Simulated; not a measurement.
The numbers below are computed, except where a source is named.
The astatine anion At-, [Rn], held by a Watson sphere: a shell of charge +1 at radius R that stands for the Madelung well of a crystal (potential energy -1/R inside, -1/r outside, in hartree with lengths in bohr). Code: a radial shooting solver on a logarithmic mesh with Libxc functionals. Model: scalar-relativistic Kohn-Sham, r2SCAN, spin-polarised, spherical densities, finite nucleus; meta-GGA in the generalised Kohn-Sham scheme; Fermi nuclear charge, rms radius of each element as measured or else 0.836 A^(1/3) + 0.57 fm.

| R (bohr) | e(5d) (eV) | e(6s) (eV) | e(6p) (eV) | <r> 6p (bohr) | sum of <r^2> (bohr^2) | X-ray form factor at sin(theta)/lambda = 0.2 1/angstrom |
|---|---|---|---|---|---|---|
| 2.79 | -39.975 | -20.019 | -7.394 | 2.639 | 84.85 | 71.512 |
| 3.6 | -39.254 | -19.059 | -6.633 | 2.725 | 88.42 | 71.467 |
| 3.75 | -39.130 | -18.903 | -6.488 | 2.737 | 88.96 | 71.465 |
| 3.85 | -39.048 | -18.802 | -6.392 | 2.745 | 89.30 | 71.464 |
| 3.98 | -38.943 | -18.674 | -6.268 | 2.754 | 89.72 | 71.463 |
| 5.58 | -37.742 | -17.352 | -4.937 | 2.821 | 93.00 | 71.468 |
| 5.77 | -37.618 | -17.222 | -4.805 | 2.824 | 93.22 | 71.469 |
| 6.41 | -37.231 | -16.825 | -4.401 | 2.834 | 93.78 | 71.471 |

Run times: 8 timed runs behind this took 0.25 to 0.27 s of wall time each (median 0.27 s), on one thread (processor not recorded).
